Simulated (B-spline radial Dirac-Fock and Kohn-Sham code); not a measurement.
Satellites and hypersatellites of the K lines of Es⁸¹⁺

System: the Es⁸¹⁺ ion in the configuration [Ne] 3s2 3p6.

Model: Dirac-Fock energy differences between relaxed states, corrected for Breit and QED terms. Program: a radial finite-basis atomic code. Each two-hole energy is an average over J within one jj subconfiguration, not an observable level; in light atoms, where LS coupling holds, the j-resolved values are not observed lines, and for a K spectator the Kα1 hypersatellite is nearly forbidden. The model has no electron correlation.

Lines without a spectator: Kα2 (K-L2) 112697.7 eV, Kα1 (K-L3) 118269.5 eV, Kβ3 (K-M2) 132898.1 eV, Kβ1 (K-M3) 134390.7 eV. Shifts in eV with one spectator hole (a dash: not computed, or left out as unreliable):

| spectator hole | Kα2 | Kα1 | Kβ3 | Kβ1 |
| --- | --- | --- | --- | --- |
| K (1s) | +1610.8 | +1856.3 | +2138.1 | +2203.9 |
| L2 (2p1/2) | +245.1 | +369.0 | – | +620.9 |
| L3 (2p3/2) | +123.6 | +160.9 | +359.1 | – |
| M2 (3p1/2) | – | +77.3 | +130.8 | +156.2 |
| M3 (3p3/2) | +27.86 | – | +90.4 | +98.3 |
